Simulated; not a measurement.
def2 core potentials replace the inner electrons of In.

Species: In7N7H20 rod of 2 cages (charge 0, multiplicity 1).

Give a relaxed geometry from PBE-D3(BJ)/def2-SVP.

the end point of this relaxation.
Bond lengths (Å): In1–N2 2.152, In1–N3 2.152, In1–N4 2.322, In1–H15 1.737, N2–In5 2.303, N2–In7 2.152, N2–H16 1.034, N3–In6 2.303, N3–In8 2.152, N3–H17 1.034, N4–In9 2.190, N4–H18 1.032, N4–H19 1.032, In5–N10 2.210, In5–H20 1.751, In5–H21 1.751, In6–N10 2.210, In6–H22 1.751, In6–H23 1.751, In7–N11 2.152, In7–N12 2.322, In7–H24 1.737, In8–N11 2.152, In8–N13 2.322, In8–H25 1.737, In9–N12 2.190, In9–N13 2.190, In9–H26 1.741, N10–In14 2.210, N10–H27 1.037, N11–In14 2.303, N11–H28 1.034, N12–H29 1.032, N12–H30 1.032, N13–H31 1.032, N13–H32 1.032, In14–H33 1.751, In14–H34 1.751. Bond angles (°): N2–In1–N3 103.8, N2–In1–N4 103.4, N2–In1–H15 121.2, N3–In1–N4 103.4, N3–In1–H15 121.2, N4–In1–H15 100.8, In1–N2–In5 108.4, In1–N2–In7 120.8, In1–N2–H16 108.0, In5–N2–In7 108.4, In5–N2–H16 101.7, In7–N2–H16 108.0, In1–N3–In6 108.4, In1–N3–In8 120.8, In1–N3–H17 108.0, In6–N3–In8 108.4, In6–N3–H17 101.7, In8–N3–H17 108.0, In1–N4–In9 121.7, In1–N4–H18 105.9, In1–N4–H19 105.9, In9–N4–H18 109.2, In9–N4–H19 109.2, H18–N4–H19 103.4, N2–In5–N10 97.8, N2–In5–H20 103.1, N2–In5–H21 103.1, N10–In5–H20 110.3, N10–In5–H21 110.3, H20–In5–H21 127.3, N3–In6–N10 97.8, N3–In6–H22 103.1, N3–In6–H23 103.1, N10–In6–H22 110.3, N10–In6–H23 110.3, H22–In6–H23 127.3, N2–In7–N11 103.8, N2–In7–N12 103.4, N2–In7–H24 121.2, N11–In7–N12 103.4, N11–In7–H24 121.2, N12–In7–H24 100.8, N3–In8–N11 103.8, N3–In8–N13 103.4, N3–In8–H25 121.2, N11–In8–N13 103.4, N11–In8–H25 121.2, N13–In8–H25 100.8, N4–In9–N12 101.4, N4–In9–N13 101.4, N4–In9–H26 116.7, N12–In9–N13 101.4, N12–In9–H26 116.7, N13–In9–H26 116.7, In5–N10–In6 115.2, In5–N10–In14 115.2, In5–N10–H27 102.8, In6–N10–In14 115.2, In6–N10–H27 102.8, In14–N10–H27 102.8 (the first ones only).
